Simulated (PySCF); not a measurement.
Simulated C 1s region for SiH2Me(nBu), `CCCC[SiH2]C`, binding energy against the vacuum level.

Every computed line was given a Gaussian of 0.4 eV full width at half maximum and an area set by the number of equivalent atoms; the highest printed point is 100. Computed, not measured: delta-SCF UKS SCAN, pcX-2 on the ionised atom, pcseg-1 elsewhere, spin-free X2C in PySCF 2.14.0.

(binding energy (eV), intensity): (289.3, 0), (289.4, 1), (289.5, 3), (289.6, 9), (289.7, 20), (289.8, 35), (289.9, 48), (290.0, 56), (290.1, 63), (290.2, 75), (290.3, 92), (290.4, 100), (290.5, 84), (290.6, 52), (290.7, 23), (290.8, 7), (290.9, 2), (291.0, 0)

**Question.** How many maxima does the curve show, and how many computed lines lie under it?

**Answer.** The curve has 1 maximum (at 290.4 eV). Under it lie 5 lines from 5 inequivalent carbon sites. At this width some lines have no maximum of their own.

**Question.** Decompose the envelope and assign each component. Bonds: Si1–C4, Si1–C8, C8–C9, C9–C10, C10–C11. Hydrogens: H2, H3 on Si1; H5, H6, H7 on C4; H12, H13 on C8; H14, H15 on C9; H16, H17 on C10; H18, H19, H20 on C11.

**Answer.** 
```tsv
position (eV)	relative area	line	atoms	environment
289.88	1	C 1s	C8	carbon bonded to C, Si and 2 H
290.10	1	C 1s	C4	carbon bonded to Si and 3 H
290.39	1	C 1s	C10	carbon bonded to 2 C and 2 H
290.40	1	C 1s	C9	carbon bonded to 2 C and 2 H
290.45	1	C 1s	C11	carbon bonded to C and 3 H
```

The listed C 1s values span 0.57 eV, from C8 (bonded to C, 2 H and Si) to C11 (bonded to C and 3 H). The values 290.39 and 290.40 eV lie too close for their order to be trusted.

Shake-up satellites, vibrational structure and lifetime widths aren't simulated. One conformer (not necessarily the lowest) at the PBE0-D3(BJ)/def2-SVP geometry, without solvent, vibrations or thermal averaging.

The PySCF run behind this (20 atoms in its input) needed 2.4 min of wall time on one thread of AMD EPYC, with a peak memory of 0.79 GiB. The host was shared with other jobs.
